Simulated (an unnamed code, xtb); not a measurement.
Ranking isomers of C6H9B

10 gas-phase structures of C6H9B, from a drawn sample of its isomers (lower ones may exist). Each was relaxed with GFN2-xTB; where two conformers were screened, the lower at r2SCAN-D4/def2-SVP is listed:

A. `B/C(C=C)=C\C=C`, a singlet
B. `B/C=C/C(=C)C=C`, a singlet
C. `B/C=C\C=C\C=C`, a singlet
D. `BC(=C)C(=C)C=C`, a singlet
E. `BC=C(C=C)C=C`, a singlet
F. `B/C=C/C=C/C=C`, a singlet
G. `B/C=C/C=C\C=C`, a singlet
H. `B/C=C\C(=C)C=C`, a singlet
I. `BC(=C)/C=C\C=C`, a singlet
J. `B/C=C\C=C/C=C`, a singlet

**Question.** Estimate their order in r2SCAN-D4/def2-SVP energy at these geometries, lowest first.

**Answer.** Calculated order at r2SCAN-D4/def2-SVP: F (0.0), G (1.8), C (1.9), J (4.2), A (8.8), B (9.6), E (9.8), I (13.2), D (13.9), H (16.2) kcal/mol. Less than 1 kcal/mol parts G and C; A and B; B and E; I and D, so the order within those pairs means little.

Energies above the lowest of each column, in kcal/mol; the last columns are at PBE-D3(BJ)/def2-SVP geometries and were run for some of them only (a dash: not run or not comparable):

```csv
structure,GFN2-xTB,HF/STO-3G,r2SCAN-D4/def2-SVP,PBE-D3(BJ)/def2-SVP,CCSD(T)/def2-SVP + ΔMP2/def2-TZVPP
F,0.0,0.0,0.0,0.0,0.0
G,1.7,1.9,1.8,1.7,1.6
C,1.6,2.3,1.9,1.8,1.9
J,3.6,4.5,4.2,3.8,3.8
A,5.5,7.2,8.8,–,–
B,6.3,6.0,9.6,–,–
E,6.3,7.9,9.8,–,–
I,4.9,16.6,13.2,–,–
D,9.0,9.3,13.9,–,–
H,6.3,16.9,16.2,–,–
```

Every level run on F puts it lowest or level with the lowest. Some further structures that were screened fall inside this span and aren't listed. Flexible structures stand in one conformer each, not always the lowest. J keeps a small imaginary mode. Frequencies (GFN2-xTB) were run for C, F, G, J alone. ΔMP2 is the change of the MP2 energy from the smaller to the larger basis.

Over these structures GFN2-xTB departs from r2SCAN-D4/def2-SVP by 2.6 kcal/mol on average once a common shift is removed. The r2SCAN-D4/def2-SVP energy: about 6.8 s on a shared host (unnamed code).

Hardware used for the timed runs behind this: 2 threads of AMD EPYC (Zen 3). The machines were shared with other jobs.
